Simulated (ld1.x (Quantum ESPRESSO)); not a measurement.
**Rn: one change to a TM potential, before and after**

* Element: radon
* Generator: ld1.x (Quantum ESPRESSO) 7.5
* Type: norm-conserving Troullier–Martins (Kleinman–Bylander form)
* Functional: revPBE
* Relativity: scalar-relativistic
* Frozen core: [Xe] 4f14
* Valence charge: 18
* Reference configuration: 5d10 6s2 6p6
* Partial waves: 6s (bound): rc 1.25 bohr; 5d (bound): rc 0.95 bohr; 6p (bound): rc 2.10 bohr
* Local potential: the p channel
* Core correction: Bessel-smoothed model core inside 0.80 bohr

Change: wave 6p (bound): rc 2.10 bohr becomes 6p (bound): rc 1.40 bohr.

Cutoffs: the cutoffs (Ry, on a coarse ladder) from which the occupation-weighted sum of valence levels, in a spherical-Bessel basis at the reference potential, stays within 10 and 1 mRy of its value at 400 Ry; they do not see the model core or the augmentation charge, which bear on the density cutoff. Errors are all-electron minus pseudo energies relative to the spin-unpolarised reference configuration.

Q: How do hardness, ghosts and transferability respond?

A: The number of tests that count goes from 7 to 6; of the 6 tests that both files solve, the error grows in 5 and shrinks in 0 by more than 15 % and 0.3 meV (median size 10.1 → 77.6 meV); neither file shows a bound ghost at the reference potential, the only one tested. That the errors move this way runs against the usual rule that smaller radii transfer better.

```csv
quantity,base,changed
"cutoff, loose",200 Ry,200 Ry
"cutoff, tight",300 Ry,over 300 Ry
loose cutoff by channel (10 mRy a level),"s 140 Ry, d 55 Ry, p 15 Ry","s 140 Ry, d 55 Ry, p 140 Ry"
bound ghosts,none,none
"tests counted (converged, no solver errors)",7 of 7,6 of 7
"error for 5d10 6s2 6p5, meV [ΔE 11.70 eV]",-4.2,+14
"error for 5d10 6s2 6p4, meV [ΔE 32.03 eV]",-8.1,+89
"error for 5d10 6s2 6p3, meV [ΔE 61.68 eV]",-12,+258
"error for 5d10 6s1 6p6, meV [ΔE 26.66 eV]",-46,+67
"error for 5d10 6s2 6p5.5, meV [ΔE 4.82 eV]",-2.0,+2.0
"error for 5d10 6s2 6p2, meV [ΔE 101.18 eV]",-21,+534
```

Changed file: Tests not counted: 5d9 6s2 6p6 (solver errors, printed error -324 eV).

Of two timed runs behind this, the shorter took 1.4 s of wall time and the longer 1.6 s, on one thread (processor not recorded).
